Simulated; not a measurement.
In(OMe2)H3 (C₂H₉InO). Total charge 0; singlet. Geometry r2SCAN-D4/def2-SVP; atoms count from 1.

```xyz
13

In    1.808   -1.006    0.348
O    -0.374   -0.076    0.249
C    -1.154   -0.417   -0.888
C    -0.493    1.289    0.621
H    -1.007   -1.489   -1.075
H    -0.836    0.161   -1.775
H    -2.222   -0.221   -0.687
H    -0.141    1.953   -0.190
H    -1.545    1.527    0.858
H     0.128    1.440    1.514
H     2.126   -0.478    1.971
H     2.415   -0.048   -0.976
H     1.294   -2.635    0.029
```

In the def2 sets In takes a core potential; there is no spin–orbit coupling.

Q: Estimate the Mulliken populations from the PBE0/def2-TZVP orbitals of the program.

A: 
```
atom  charge (e)
 In1        0.31
  O2       -0.28
  C3       -0.22
  C4       -0.22
  H5        0.16
  H6        0.14
  H7        0.13
  H8        0.14
  H9        0.13
 H10        0.16
 H11       -0.15
 H12       -0.15
 H13       -0.15
```
Mulliken values depend strongly on the basis.

Q: And the Mayer bond orders between heavy atoms (over 0.3)?

A: O2–C3 0.93 (1.42 Å); O2–C4 0.93 (1.42 Å).
